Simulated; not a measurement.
`CO[SiH](S)Cl` + `[CH3][SnH3]` → `C[CH2][SnH3]` + `O[SiH](S)Cl`  (formal exchange of groups at a C–O bond)

Isolated molecules relaxed with PBE0-D4/def2-TZVP; ΔE leaves out vibrations. CBS: MP2 limit from def2 TZ/QZ plus the TZ coupled-cluster correction, frozen cores. Elements past krypton have def2 core potentials. For Sn outer-core shells are correlated without core-valence functions, which leaves a few kJ/mol of doubt a bond. One conformer a species, not always the lowest.

```
       species  HF/def2-QZVPP energy (Eh)
`CO[SiH](S)Cl`                -1261.85805
 `[CH3][SnH3]`                 -254.70447
`C[CH2][SnH3]`                 -293.74956
 `O[SiH](S)Cl`                -1222.82553
```

(1) Work out ΔE.

Largest T1 diagnostic among the species: 0.012.

Answers

(1) ΔE = (-293.74956) + (-1222.82553) − (-1261.85805) − (-254.70447) = -0.01257 Eh = -33.0 kJ/mol. CCSD(T)/CBS gives -46.7 kJ/mol.

At CCSD(T), def2-SVP lies +10.2 kJ/mol from the extrapolated value and def2-TZVPP +2.7 kJ/mol. Leaving LDA and LC-ωPBE aside and taking each functional with its dispersion term where it has one, the values, not all of them listed here, spread over 8.8 kJ/mol, from PBE-QIDH to CAM-B3LYP-D4.

Wall times of runs on species here: PBE0-D4/def2-TZVP vibrational analysis (4 runs), 30 s to 2.1 min each. They ran on 2 to 4 threads of various AMD EPYC and Arm Neoverse processors (where recorded), plus one NVIDIA H100 GPU for one of the runs. Some shared hosts and GPUs; development build.
